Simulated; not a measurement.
Reactions of CH$_{6}$BClSi (`CB[SiH2]Cl`).

Calculated with an electronic-structure code (gas phase, PBE0-D4/def2-TZVP geometries, no zero-point term in ΔE). CCSD(T)/CBS is the MP2 limit (def2-TZVPP, def2-QZVPP) plus CCSD(T) − MP2 in def2-TZVPP, frozen cores. This one scheme is used for every species. DFT in def2-TZVPP. For Ga outer-core shells are correlated without core-valence functions, which leaves a few kJ/mol of doubt a bond. Scalar relativity is left out up to krypton. One conformer a species, not always the lowest.

```json
{"reaction": "`CB[SiH2]Cl` + H₂S → `CB[SiH2]S` + HCl", "ωB97M-V (kJ/mol)": "37", "MP2/CBS(def2) (kJ/mol)": "35", "HF/CBS(def2) (kJ/mol)": "48", "CCSD(T)/CBS(def2) (kJ/mol)": "34"}
{"reaction": "`CB[SiH2]Cl` + `[AlH2][SiH3]` → `CB[SiH2][SiH2][AlH2]` + HCl", "ωB97M-V (kJ/mol)": "74", "MP2/CBS(def2) (kJ/mol)": "75", "HF/CBS(def2) (kJ/mol)": "118", "CCSD(T)/CBS(def2) (kJ/mol)": "69"}
{"reaction": "`CB[SiH2]Cl` → `BC` + `[SiH]Cl`", "ωB97M-V (kJ/mol)": "169", "MP2/CBS(def2) (kJ/mol)": "190", "HF/CBS(def2) (kJ/mol)": "160", "CCSD(T)/CBS(def2) (kJ/mol)": "179"}
{"reaction": "`CB[SiH2]Cl` + `C=S` → `CBC=S` + `[SiH3]Cl`", "ωB97M-V (kJ/mol)": "-45", "MP2/CBS(def2) (kJ/mol)": "-52", "HF/CBS(def2) (kJ/mol)": "-30", "CCSD(T)/CBS(def2) (kJ/mol)": "-43"}
{"reaction": "`CB[SiH2]Cl` → `CBCl` + `[SiH2]`", "ωB97M-V (kJ/mol)": "200", "MP2/CBS(def2) (kJ/mol)": "223", "HF/CBS(def2) (kJ/mol)": "192", "CCSD(T)/CBS(def2) (kJ/mol)": "207"}
{"reaction": "`CB[SiH2]Cl` + `[NH2][Al]1[CH2][O]1` → `NB[SiH2]Cl` + `[CH3][Al]1[CH2][O]1`", "ωB97M-V (kJ/mol)": "-72", "MP2/CBS(def2) (kJ/mol)": "-68", "HF/CBS(def2) (kJ/mol)": "-56", "CCSD(T)/CBS(def2) (kJ/mol)": "-69"}
{"reaction": "`CB[SiH2]Cl` + `C=[N][GaH][CH3]` → `C=N[SiH2]Cl` + `C[BH][GaH][CH3]`", "ωB97M-V (kJ/mol)": "-24", "MP2/CBS(def2) (kJ/mol)": "-24", "HF/CBS(def2) (kJ/mol)": "-22", "CCSD(T)/CBS(def2) (kJ/mol)": "-21"}
```

Largest T1 diagnostic: 0.019, for `CBC=S`.

Wall-clock times of runs on species here (2 to 15 atoms): PBE0-D4/def2-TZVPP single point (19 runs), 0.2 to 6 s each; B97M-V/def2-TZVPP single point (17 runs), 0.55 to 16 s each; wB97M-V/def2-TZVPP single point (19 runs), 0.7 to 21 s each; PBE0-D4/def2-TZVP relaxation (19 runs), 0.6 s to 1.9 min each; CCSD(T)/def2-TZVPP single point (19 runs), 0.25 s to 20 min each; PBE0-D4/def2-TZVP vibrational analysis (17 runs), 0.9 s to 5.3 min each. They ran on 2 to 4 threads of Arm Neoverse V1 or Arm Neoverse V2 (where recorded). Some hosts were shared with other jobs. The program was a development build.
